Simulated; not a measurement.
Reactions of CH₃FGeS (`C[S][Ge][F]`).

Computed with an electronic-structure code on PBE0-D4/def2-TZVP structures; ΔE is electronic, products minus reactants. CCSD(T)/CBS is the MP2 limit (def2-TZVPP, def2-QZVPP) plus CCSD(T) − MP2 in def2-TZVPP, frozen cores. This one scheme is used for every species. DFT in def2-TZVPP. B3LYP here is the variant with VWN-RPA as its local correlation; programs differ in this. Triplets are unrestricted, without spin–orbit coupling. For Ge outer-core shells are correlated without core-valence functions, which leaves a few kJ/mol of doubt a bond. Scalar relativity is left out up to krypton. One conformer a species, not always the lowest.

```csv
reaction,B3LYP-D4 (kcal/mol)
`C[S][Ge][F]` + H₂S → `C[S][Ge][SH]` + H–F,4.1
`C[S][Ge][F]` + `CC(O)F` → `COC(C)F` + `[F][Ge][SH]`,6.9
`C[S][Ge][F]` + `CBC` → `CBCC` + `[F][Ge][SH]`,0.4
`C[S][Ge][F]` + CH₃OH → `C[O][Ge][F]` + CH₃SH,-0.5
`C[S][Ge][F]` → `[CH2]` (triplet) + `[F][Ge][SH]`,100.3
`C[S][Ge][F]` + CH₃OH → `C[O][Ge][S]C` + H–F,7.8
```

(1) Give the CCSD(T)/CBS values in the same order. (Best estimate.)

Largest T1 diagnostic: 0.015, for `C[O][Ge][F]`.

## Answers

(1) The calculation gave: 1.3, 7.4, -0.6, -1.0, 101.4, 5.6 kcal/mol.

Wall times of runs on species here (2 to 13 atoms): PBE0-D4/def2-TZVPP single point (14 runs), 0.15 to 10 s each; PBE0-D4/def2-TZVP vibrational analysis (13 runs), 1.2 s to 3.9 min each. They ran on 2 to 4 threads of various AMD EPYC, Arm Neoverse and Intel Xeon processors (where recorded). Some hosts were shared with other jobs. The program was a development build.
